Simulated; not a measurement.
Reactions of C2H5BSn, SMILES `[BH2][SnH2][C]#C`.

Gas-phase electronic energies from the program, PBE0-D4/def2-TZVP geometries. CBS: MP2 limit from def2 TZ/QZ plus the TZ coupled-cluster correction, frozen cores. This one scheme is used for every species, atoms too. Double bonds are as drawn, so ΔE can hold a change between cis and trans. DFT in def2-TZVPP. B3LYP here is the variant with VWN-RPA as its local correlation; programs differ in this. No spin–orbit coupling; open shells (•) take unrestricted orbitals. Spin–orbit coupling would lower the free atoms: a little for B, C; strongly for Sn. def2 core potentials past Kr. Bonds to Ga, Sn are less sure, by a few kJ/mol each and by 10 to 20 or more in all where they break to atoms, as the def2 sets lack core-valence functions. Scalar relativity is left out up to krypton. Each species was taken in one conformer, which may not be the lowest.

```json
{"reaction": "`[BH2][SnH2][C]#C` → B• + 2 C• + 5 H• + Sn•", "B3LYP-D4 (kcal/mol)": "721.4", "B2PLYP (kcal/mol)": "715.6"}
{"reaction": "`[BH2][SnH2][C]#C` + HCl → `C#[C][SnH2][Cl]` + BH₃", "B3LYP-D4 (kcal/mol)": "-23.6", "B2PLYP (kcal/mol)": "-23.6"}
{"reaction": "`[BH2][SnH2][C]#C` + `[CH3][GaH2]` → `B[CH2][GaH2]` + `C#[C][SnH3]`", "B3LYP-D4 (kcal/mol)": "-12.3", "B2PLYP (kcal/mol)": "-12.0"}
{"reaction": "`[BH2][SnH2][C]#C` + `BF` → `[BH2][SnH2][BH]F` + `C#C`", "B3LYP-D4 (kcal/mol)": "6.9", "B2PLYP (kcal/mol)": "8.2"}
{"reaction": "`[BH2][SnH2][C]#C` + `C/C=C/CF` → `[BH2][SnH2][CH2]F` + `C#C/C=C/C`", "B3LYP-D4 (kcal/mol)": "5.6", "B2PLYP (kcal/mol)": "7.5"}
{"reaction": "`[BH2][SnH2][C]#C` + `N=C([SiH3])S` → `BSC(=N)[SiH3]` + `C#[C][SnH3]`", "B3LYP-D4 (kcal/mol)": "-26.5", "B2PLYP (kcal/mol)": "-26.2"}
{"reaction": "`[BH2][SnH2][C]#C` + `NBO` → `C#[C][SnH3]` + `BB(N)O`", "B3LYP-D4 (kcal/mol)": "5.5", "B2PLYP (kcal/mol)": "6.0"}
{"reaction": "`[BH2][SnH2][C]#C` + `FC1C=N1` → `BC1C=N1` + `C#[C][SnH2][F]`", "B3LYP-D4 (kcal/mol)": "-35.0", "B2PLYP (kcal/mol)": "-35.7"}
{"reaction": "`[BH2][SnH2][C]#C` + `C#C` → `C#[C][SnH2][C]#C` + BH₃", "B3LYP-D4 (kcal/mol)": "-4.5", "B2PLYP (kcal/mol)": "-5.6"}
{"reaction": "`[BH2][SnH2][C]#C` + H₂O → `[BH2][SnH2][OH]` + `C#C`", "B3LYP-D4 (kcal/mol)": "-0.2", "B2PLYP (kcal/mol)": "0.2"}
```

Give the CCSD(T)/CBS values in the same order. (Estimate.)

The program gave: 723.8, -22.6, -11.1, 7.8, 8.8, -25.3, 6.8, -35.1, -5.2, 1.6 kcal/mol.

Largest T1 diagnostic: 0.015, for `BSC(=N)[SiH3]`.

Wall times of runs on species here (2 to 12 atoms): PBE0-D4/def2-TZVPP single point (23 runs), 0.2 to 8.5 s each on 2 to 4 threads; B3LYP-D4/def2-TZVPP single point (23 runs), 0.25 to 12 s each on 2 to 4 threads; PBE0-D4/def2-TZVP relaxation (23 runs), 0.65 to 90 s each on 2 to 4 threads; CCSD(T)/def2-TZVPP single point (23 runs), 0.25 s to 3 min each on 2 to 4 threads, plus one NVIDIA H100 GPU for 2 of the runs; PBE0-D4/def2-TZVP vibrational analysis (20 runs), 0.8 s to 3.2 min each on 2 to 4 threads. They ran on various AMD EPYC, Arm Neoverse and Intel Xeon processors (where recorded). Some hosts and some GPUs were shared, so the times are rough. The program was a development build.
